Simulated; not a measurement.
Reactions of `[CH3][SnH]([F])[SiH3]`.

Gas-phase electronic energies from the program, PBE0-D4/def2-TZVP geometries. CBS: MP2 limit from def2 TZ/QZ plus the TZ coupled-cluster correction, frozen cores. This one scheme is used for every species. Functionals use def2-TZVPP. Elements past krypton have def2 core potentials. For Ga, Se, Sn outer-core shells are correlated without core-valence functions, which leaves a few kJ/mol of doubt a bond. Scalar relativity is left out up to krypton. Each species was taken in one conformer, which may not be the lowest.

```tsv
reaction	CCSD(T)/CBS(def2) (kJ/mol)
`[CH3][SnH]([F])[SiH3]` + HCl → `[CH3][SnH]([SiH3])[Cl]` + H–F	-42
`[CH3][SnH]([F])[SiH3]` + H₂Se → `[CH3][SnH]([F])[SeH]` + SiH₄	-64
`[CH3][SnH]([F])[SiH3]` + `O=[CH][GaH2]` → `O=[C]([SiH3])[GaH2]` + `[CH3][SnH2][F]`	?
`[CH3][SnH]([F])[SiH3]` + CH₄ → `[CH3][SnH]([CH3])[SiH3]` + H–F	81
`[CH3][SnH]([F])[SiH3]` + `[AlH3]` → `[CH3][SnH]([AlH2])[SiH3]` + H–F	11
```

Q: Fill in the missing values. (Estimate.)

A: Computed: `[CH3][SnH]([F])[SiH3]` + `O=[CH][GaH2]` → `O=[C]([SiH3])[GaH2]` + `[CH3][SnH2][F]`: +42.3 kJ/mol.

Largest T1 diagnostic: 0.018, for `O=[C]([SiH3])[GaH2]`.

Wall times of runs on species here: PBE0-D4/def2-TZVP vibrational analysis (13 runs), 1.2 s to 3.9 min each. They ran on 2 to 4 threads of various AMD EPYC, Arm Neoverse and Intel Xeon processors (where recorded). Some shared hosts; development build.
